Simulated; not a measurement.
Program: an electronic-structure code.

input.yaml

```yaml
crystal:
  periodic: [false, false, false]
  atoms:
    - { symbol: W, position_ang: [0.0, 0.349569, 0.349569] }
    - { symbol: F, position_ang: [0.0, -0.414251, 2.071577] }
    - { symbol: H, position_ang: [1.403945, -0.279899, -0.279899] }
    - { symbol: F, position_ang: [0.0, 2.071577, -0.414251] }
    - { symbol: H, position_ang: [-1.403945, -0.279899, -0.279899] }
    - { symbol: H, position_ang: [0.0, -1.270739, -0.046357] }
    - { symbol: H, position_ang: [0.0, -0.046357, -1.270739] }
basis:
  gaussian: { orbitals: def2-SVP }
hamiltonian:
  xc: pbe0
  dispersion: d4
md:
  timestep: 1.0
  n_steps: 25
  ensemble: nve
  temperature: 100000.0
  initial_velocities: maxwell_boltzmann
  seed: 657477
```

Command:

```bash
$ dft run input.yaml --threads 1 --pin off --max-ram 2048MiB --backend cpu --events-out ev --progress --plain --runs-dir out
```

Task: What happens when this is run, and what is wrong with the input?

Result: The starting temperature is far beyond what bonds survive. The program accepted the input, but its numbers aren't properties of this system. The run was cut off at its time limit.

```
md step     0: t =     0.00 fs  T = 100000.0 K  F+E_penalty+E_count = -7314.80053911 eV  E_kin = 64.629999 eV  conserved = -7250.17053964 eV  (29 SCF iters)
[... lines left out ...]
Error: SIGTERM received: run cancelled behind 640 evaluations of the mean field
```

Cost: the PBE0-D4/def2-SVP dynamics run behind this (7 atoms in its input) was stopped at its time limit after 90 s of wall time on one thread of AMD EPYC 9R45 (Zen 5), with a peak memory of 0.19 GiB. The host was shared, so the time is rough. The program was a development build.
